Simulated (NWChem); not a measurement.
```
                       SMILES          formula       geometry optimised at
-  --------------------------  ---------------  --------------------------
A                 FC[SiH](F)F          CH3F3Si  B3LYP/6-31G* (spherical d)
B                     O[SiH3]            SiH4O               PBE0/def2-SVP
C                      N[Si]I  SiNH2I, singlet               PBE0/def2-SVP
D  [NH2][W]([OH])(=[NH])=[NH]           WN3H5O               PBE0/def2-SVP
```

Question: Rank by dipole moment, lowest first, as NWChem gives it at SCAN/def2-SVP; def2 core potentials past Kr. Flexible species stand in one conformer each, which need not be the lowest.

Answer: D (1.06 D), B (1.39 D), A (2.79 D), C (3.27 D)
